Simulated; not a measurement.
Problem. Neutral bohrium: order these configurations by energy. Method: scalar-relativistic Kohn-Sham, PBEsol, spin-polarised, spherical densities, finite nucleus; Fermi nuclear charge, rms radius of each element as measured or else 0.836 A^(1/3) + 0.57 fm; computed with a radial shooting solver on a logarithmic mesh with Libxc functionals. Open shells are filled with parallel spins first. [Rn] 5f14 6d4 7s2 7p1; [Rn] 5f14 6d5 7s1 7p1; [Rn] 5f14 6d5 7s2; [Rn] 5f14 6d6 7s1.

Solution. From the lowest, in eV above it: [Rn] 5f14 6d5 7s2 0.000; [Rn] 5f14 6d6 7s1 3.130; [Rn] 5f14 6d5 7s1 7p1 4.107; [Rn] 5f14 6d4 7s2 7p1 4.634.

Timing: 4 timed runs behind this needed 0.29 to 2.7 s of wall time each, on one thread (processor not recorded).
